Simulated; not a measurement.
C4H8Sn: where a starting geometry ends

The starting geometry of this gas-phase singlet was optimised with GFN2-xTB.

```xyz
13

C    -2.6079   -1.9516   -0.9282
C    -1.9929   -3.2819   -1.3516
C     0.6532   -1.4614   -2.2245
C     0.6376   -0.2546   -1.6715
Sn    0.2855   -3.4296   -1.2326
H    -2.2071   -1.1362   -1.5249
H    -2.3946   -1.7403    0.1181
H    -3.6904   -1.9674   -1.0537
H    -2.4407   -4.0850   -0.7554
H    -2.2735   -3.4825   -2.3918
H     0.8966   -1.4970   -3.2883
H     0.8332    0.6513   -2.2307
H     0.4172   -0.1077   -0.6241
```

Task: Predict what becomes of its bonds when it is optimised with PBE0-D4/def2-SVP.

Result: It keeps its bonds.

The energy falls by 0.12 eV over 24 steps:

```tsv
step	E − E(last) (eV)
1	0.117
4	0.039
6	0.035
9	0.029
11	0.018
14	0.008
16	0.002
19	0.000
21	0.000
24	0.000
```

Final geometry (Å):

```yaml
atoms:
  - { symbol: C, position_ang: [-2.5656, -1.8602, -0.9970] }
  - { symbol: C, position_ang: [-1.9647, -3.2275, -1.2726] }
  - { symbol: C, position_ang: [0.7040, -1.4703, -2.3646] }
  - { symbol: C, position_ang: [0.4647, -0.3917, -1.6033] }
  - { symbol: Sn, position_ang: [0.1647, -3.5234, -1.8249] }
  - { symbol: H, position_ang: [-2.3522, -1.1446, -1.8057] }
  - { symbol: H, position_ang: [-2.1725, -1.4197, -0.0667] }
  - { symbol: H, position_ang: [-3.6625, -1.9112, -0.8824] }
  - { symbol: H, position_ang: [-2.1600, -3.9296, -0.4424] }
  - { symbol: H, position_ang: [-2.4586, -3.6978, -2.1482] }
  - { symbol: H, position_ang: [1.3884, -1.3320, -3.2152] }
  - { symbol: H, position_ang: [0.9121, 0.5889, -1.8170] }
  - { symbol: H, position_ang: [-0.1816, -0.4246, -0.7191] }
```

The end wasn't checked by frequencies. Atoms past krypton carry core potentials, without spin–orbit terms. Run with an electronic-structure code, 56 s on 2 threads of Intel(R) Xeon(R) 6975P-C (Granite Rapids) (shared host).
